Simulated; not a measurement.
A set of 12 reactions (ligand exchange), with CCSD(T)/CBS values in kJ/mol:

| reaction | ΔE |
| --- | --- |
| `[SiH3]B1CN1` + `BN[SiH2]F` → `BN([SiH3])[SiH2]F` + `B1CN1` | -41.0 |
| `[SiH3][Se]BCl` + `O[SiH]` → `[SiH]O[SiH3]` + `ClB[SeH]` | -34.9 |
| `CN(C)[CH2][AlH2]` + `NC(O)=S` → `NC(=S)[O][AlH2]` + `CN(C)C` | -128.7 |
| `C=C[SiH2]I` + `O[SiH2]F` → `C=C[SiH2]O[SiH2]F` + HI | -17.7 |
| `[SiH3][O][Zn][O][SiH3]` + `S[SiH]1CO1` → `[SiH3]S[SiH]1CO1` + `[OH][Zn][O][SiH3]` | 44.5 |
| `O[Si](O)(F)N[SiH2]F` + `BCS` → `BCS[SiH2]F` + `N[Si](O)(O)F` | 9.1 |
| `B[S][GeH3]` + H₂Se → `[GeH3][SeH]` + `BS` | -15.6 |
| `[F][GeH2][O][SiH3]` + `[NH2][Al]([OH])[F]` → `[NH2][Al]([F])[O][SiH3]` + `[OH][GeH2][F]` | -13.0 |
| `O[SiH2][AlH2]` + `[OH][GeH3]` → `O[SiH2][O][GeH3]` + `[AlH3]` | -138.1 |
| `[F][AlH2]` + `C=CCO` → `C=CC[O][AlH2]` + H–F | 51.1 |
| `C=[CH][SnH]([CH3])[F]` + HBr → `[CH3][SnH]([F])[Br]` + `C=C` | -125.4 |
| `[SiH3][SiH]1[O][AlH]1` + `O[CH2][AlH][Cl]` → `[SiH3]O[CH2][AlH][Cl]` + `[O]1[AlH][SiH2]1` | -91.7 |

Calculated with an electronic-structure code (gas phase, PBE0-D4/def2-TZVP geometries, no zero-point term in ΔE). CCSD(T)/CBS adds triple-zeta CCSD(T) − MP2 to the extrapolated MP2 energy (def2 sets, frozen cores). This one scheme is used for every species. Functionals use def2-TZVPP. B3LYP here is the variant with VWN-RPA as its local correlation; programs differ in this. def2 core potentials past Kr. For Br, Ge, I, Se, Sn outer-core shells are correlated without core-valence functions, which leaves a few kJ/mol of doubt a bond. Scalar relativity is left out up to krypton. Each species was taken in one conformer, which may not be the lowest.

**Question.** Give the mean, mean absolute and largest difference (level minus CCSD(T)/CBS, kJ/mol) for: PBE-D4, r2SCAN-D4, PBE0-D4, B3LYP-D4, ωB97X-V, ωB97M-V, B3LYP, HF/def2-TZVPP, SCS-MP2/def2-TZVPP, HF/def2-QZVPP, SCS-MP2/def2-QZVPP, HF/CBS(def2), MP2/CBS(def2), CCSD/CBS(def2). (Best estimate.)

**Answer.** The calculation gave: 
```
             level  mean  mean absolute  largest
            PBE-D4   6.2           11.2     27.1
         r2SCAN-D4   0.4            3.6      7.5
           PBE0-D4   3.9            7.9     18.2
          B3LYP-D4  -1.3            2.9     -8.1
           ωB97X-V   0.4            2.2     -4.2
           ωB97M-V  -0.9            2.4      5.6
             B3LYP   0.2            6.0     10.2
     HF/def2-TZVPP  -6.5           14.3     28.5
SCS-MP2/def2-TZVPP  -2.5            5.2    -11.4
     HF/def2-QZVPP  -7.2           15.6     30.2
SCS-MP2/def2-QZVPP  -2.7            4.3    -11.2
      HF/CBS(def2)  -7.3           15.8     30.4
     MP2/CBS(def2)  -1.8            4.1      9.6
    CCSD/CBS(def2)  -0.8            2.2      4.7
```

The largest T1 diagnostic in the set is 0.017, for `NC(=S)[O][AlH2]` (customary mark 0.02).

CCSD(T)/CBS is a level of theory with its own doubt, and the functionals carry their triple-zeta basis error, so these figures describe this set and don't rank the functionals.

Wall times of runs on species here (2 to 15 atoms): PBE-D4/def2-TZVPP single point (48 runs), 0.2 to 7.5 s each on 2 to 4 threads, plus one NVIDIA H100 GPU for 3 of the runs; B3LYP-D4/def2-TZVPP single point (48 runs), 0.25 to 14 s each on 2 to 4 threads, plus one NVIDIA H100 GPU for 3 of the runs; B97M-V/def2-TZVPP single point (41 runs), 0.45 to 15 s each on 2 to 4 threads, plus one NVIDIA H100 GPU for 2 of the runs; wB97M-V/def2-TZVPP single point (48 runs), 0.55 to 16 s each on 2 to 4 threads, plus one NVIDIA H100 GPU for 3 of the runs; PBE0-D4/def2-TZVP relaxation (48 runs), 0.76 s to 2.4 min each on 2 to 4 threads, plus one NVIDIA H100 GPU for 3 of the runs; PBE0-D4/def2-TZVP vibrational analysis (41 runs), 1.2 s to 5.3 min each on 2 to 4 threads, plus one NVIDIA H100 GPU for 2 of the runs. They ran on various AMD EPYC, Arm Neoverse and Intel Xeon processors (where recorded). Some hosts and some GPUs were shared, so the times are rough. The program was a development build.
